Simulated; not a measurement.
The numbers below are computed, except where a source is named.
The neon ion Ne4+, configuration [He] 2s2 2p1 3p1 (not the ground configuration). Level of theory: non-relativistic Kohn-Sham, exchange-only r2SCAN, spin-polarised, spherical densities, point nucleus; open shells are filled with parallel spins first; meta-GGA in the generalised Kohn-Sham scheme (a radial shooting solver on a logarithmic mesh with Libxc functionals).

Unscreened Slater integrals over Kohn-Sham orbitals (eV). They are taken over the spin-up orbitals.

integral    value
F0(3p,3p)  11.882
F2(3p,3p)  6.1453
F0(3p,2p)  15.737
F2(3p,2p)  3.5319
G0(3p,2p)  1.3962
G2(3p,2p)  1.4792
F0(3p,2s)  15.468
G1(3p,2s)  1.0970
F0(3p,1s)  17.761
G1(3p,1s)  1.2628
F0(2p,2p)  36.885
F2(2p,2p)  17.423
F0(2p,2s)  34.817
G1(2p,2s)  20.674
F0(2p,1s)  50.762
G1(2p,1s)  7.5625
F0(2s,2s)  33.452
F0(2s,1s)  46.924
G0(2s,1s)  4.1749
F0(1s,1s)  162.55

Derived for the open shells (J is the average intra-shell exchange parameter used in DFT+U). 2p: J = F2/5 = 3.485 eV. 3p: J = F2/5 = 1.229 eV.

Run time: the run behind this took 0.09 s on one thread (processor not recorded).
